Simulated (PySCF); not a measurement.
The PySCF input:
```python
from pyscf import gto, scf, mp

mol = gto.Mole()
mol.atom = '''
    Cl    1.88651495   -0.44902000   -0.02617605
    Si   -0.00000000   -0.00000000   -0.00000000
    Cl   -1.33243554   -1.40915900   -0.01136841
    Cl   -0.55407941    1.85817901    0.03754447
'''
mol.basis = '3-21g'
mol.charge = 1
mol.verbose = 4
mol.build()

mf = scf.RHF(mol)
mf.kernel()

pt = mp.MP2(mf)
pt.kernel()
print('E(MP2) = %.10f' % pt.e_tot)
```

**Question.** What does this run give for the MP2 correlation energy, number of basis functions, SCF-reference HOMO energy?

**Answer.** 
The MP2 correlation energy is -0.2072 Eh and the number of basis functions comes out as 52. The SCF-reference HOMO energy is -19.57 eV.
